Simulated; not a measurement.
Values are calculated unless marked as measured or tabulated.
Mean orbital radii <r> (bohr) of the berkelium ion Bk3+, [Rn] 5f8, at several levels of relativity; Dirac values are averaged over j with weights 2j + 1. Spin-unpolarised spherical Kohn-Sham, PBEsol, point nucleus unless stated (finite: rms radius 5.8153 fm), a radial shooting solver on a logarithmic mesh with Libxc functionals. A level marked "c x" has the speed of light scaled by that factor and shares open shells by 2j + 1; other Dirac levels either fill j = l - 1/2 first or share by 2j + 1.

| shell | non-rel. | scalar-rel., finite nucleus | Dirac, c x 2 | Dirac, c x 3 | change of magnitude, last against first (%) |
|---|---|---|---|---|---|
| 4s | 0.3412 | 0.2940 | 0.3305 | 0.3365 | -1.37 |
| 4p | 0.3397 | 0.3189 | 0.3342 | 0.3373 | -0.71 |
| 4d | 0.3338 | 0.3299 | 0.3327 | 0.3333 | -0.15 |
| 4f | 0.3166 | 0.3214 | 0.3177 | 0.3171 | +0.15 |
| 5s | 0.6934 | 0.6010 | 0.6726 | 0.6843 | -1.32 |
| 5p | 0.7193 | 0.6792 | 0.7088 | 0.7146 | -0.64 |
| 5d | 0.7887 | 0.7877 | 0.7883 | 0.7885 | -0.03 |
| 6s | 1.543 | 1.313 | 1.492 | 1.521 | -1.42 |
| 6p | 1.714 | 1.622 | 1.691 | 1.704 | -0.60 |
| 5f | 1.074 | 1.159 | 1.092 | 1.082 | +0.75 |
| 6d (empty) | 2.301 | 2.364 | 2.318 | 2.308 | +0.30 |
| 7s (empty) | 3.452 | 3.037 | 3.366 | 3.415 | -1.08 |

Cost: 4 timed runs behind this took 0.2 to 0.3 s of wall time each, on one thread (processor not recorded).
